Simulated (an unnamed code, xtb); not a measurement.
Ranking isomers of CH6BBrSi

9 gas-phase structures of CH6BBrSi, found in a search over its isomers (lower ones may exist). Each was relaxed with GFN2-xTB; where two conformers were screened, the lower at r2SCAN-D4/def2-SVP is listed:

A. `[SiH3]CBBr`, a singlet
B. a singlet given by its coordinates
C. `C[BH2-][SiH+]Br`, a singlet
D. `BC[SiH2]Br`, a singlet
E. `C[SiH2]BBr`, a singlet
F. `B[Si@H](C)Br`, a singlet
G. `CB[SiH2]Br`, a singlet
H. `[BH3-][Si+](C)Br`, a singlet
I. `CB([SiH3])Br`, a singlet

B (Å):

```yaml
atoms:
  - { symbol: C, position_ang: [0.6222, 3.0586, 1.4901] }
  - { symbol: B, position_ang: [-0.1220, -0.2185, 0.9220] }
  - { symbol: Br, position_ang: [-1.9606, 0.8542, 0.5649] }
  - { symbol: Si, position_ang: [0.0301, 1.3408, 2.0535] }
  - { symbol: H, position_ang: [-0.1729, 3.8002, 1.5477] }
  - { symbol: H, position_ang: [0.9781, 3.0376, 0.4618] }
  - { symbol: H, position_ang: [1.4427, 3.4056, 2.1141] }
  - { symbol: H, position_ang: [-0.6931, 1.5649, 3.3158] }
  - { symbol: H, position_ang: [0.4708, -0.2418, -0.0967] }
  - { symbol: H, position_ang: [-0.4147, -1.2571, 1.3949] }
```

Close contacts (Å): C1–Si4 1.90, B2–Br3 2.16, B2–Si4 1.93, Br3–Si4 2.53, C1–H5 1.09, C1–H6 1.09, C1–H7 1.09, B2–H9 1.18, B2–H10 1.18, Si4–H8 1.47.

Estimate their order in r2SCAN-D4/def2-SVP energy at these geometries, lowest first.

Calculated order at r2SCAN-D4/def2-SVP: A (0.0), D (3.2), I (4.9), G (9.3), E (11.1), B (14.0), F (14.4), H (18.0), C (30.3) kcal/mol. Less than 1 kcal/mol parts B and F, so the order within that pair means little.

Energies above the lowest of each column, in kcal/mol; the last columns are at B3LYP-D3(BJ)/def2-SVP geometries and were run for some of them only (a dash: not run or not comparable):

```json
{"structure": "A", "GFN2-xTB": "2.5", "HF/STO-3G": "0.0", "r2SCAN-D4/def2-SVP": "0.0", "B3LYP-D3(BJ)/def2-SVP": "0.0", "CCSD(T)/def2-SVP + ΔMP2/def2-TZVPP": "0.0"}
{"structure": "D", "GFN2-xTB": "0.0", "HF/STO-3G": "2.2", "r2SCAN-D4/def2-SVP": "3.2", "B3LYP-D3(BJ)/def2-SVP": "2.5", "CCSD(T)/def2-SVP + ΔMP2/def2-TZVPP": "0.9"}
{"structure": "I", "GFN2-xTB": "17.1", "HF/STO-3G": "5.9", "r2SCAN-D4/def2-SVP": "4.9", "B3LYP-D3(BJ)/def2-SVP": "5.4", "CCSD(T)/def2-SVP + ΔMP2/def2-TZVPP": "7.0"}
{"structure": "G", "GFN2-xTB": "6.8", "HF/STO-3G": "9.1", "r2SCAN-D4/def2-SVP": "9.3", "B3LYP-D3(BJ)/def2-SVP": "7.6", "CCSD(T)/def2-SVP + ΔMP2/def2-TZVPP": "–"}
{"structure": "E", "GFN2-xTB": "19.4", "HF/STO-3G": "6.6", "r2SCAN-D4/def2-SVP": "11.1", "B3LYP-D3(BJ)/def2-SVP": "–", "CCSD(T)/def2-SVP + ΔMP2/def2-TZVPP": "–"}
{"structure": "B", "GFN2-xTB": "10.2", "HF/STO-3G": "18.9", "r2SCAN-D4/def2-SVP": "14.0", "B3LYP-D3(BJ)/def2-SVP": "–", "CCSD(T)/def2-SVP + ΔMP2/def2-TZVPP": "–"}
{"structure": "F", "GFN2-xTB": "12.8", "HF/STO-3G": "9.6", "r2SCAN-D4/def2-SVP": "14.4", "B3LYP-D3(BJ)/def2-SVP": "–", "CCSD(T)/def2-SVP + ΔMP2/def2-TZVPP": "–"}
{"structure": "H", "GFN2-xTB": "10.6", "HF/STO-3G": "31.9", "r2SCAN-D4/def2-SVP": "18.0", "B3LYP-D3(BJ)/def2-SVP": "–", "CCSD(T)/def2-SVP + ΔMP2/def2-TZVPP": "–"}
{"structure": "C", "GFN2-xTB": "13.3", "HF/STO-3G": "44.7", "r2SCAN-D4/def2-SVP": "30.3", "B3LYP-D3(BJ)/def2-SVP": "–", "CCSD(T)/def2-SVP + ΔMP2/def2-TZVPP": "–"}
```

CCSD(T)/def2-SVP + ΔMP2/def2-TZVPP has A and D within 1 kcal/mol of each other at the bottom, and every level picks one of them. Flexible structures stand in one conformer each, not always the lowest. Frequencies (B3LYP-D3(BJ)/def2-SVP) were run for A, D, I alone. The ΔMP2 step shifts differences by up to 3.8 kcal/mol, which makes them less sure. ΔMP2 is the change of the MP2 energy from the smaller to the larger basis.

Over these structures GFN2-xTB departs from r2SCAN-D4/def2-SVP by 6.0 kcal/mol on average once a common shift is removed. The r2SCAN-D4/def2-SVP energy: about 8.2 s on a shared host (unnamed code).

Hardware for the timed runs behind this: 2 threads of Intel Xeon at 2.5 GHz (Skylake/Cascade Lake). The machines were shared with other jobs. The unnamed code was a development build.
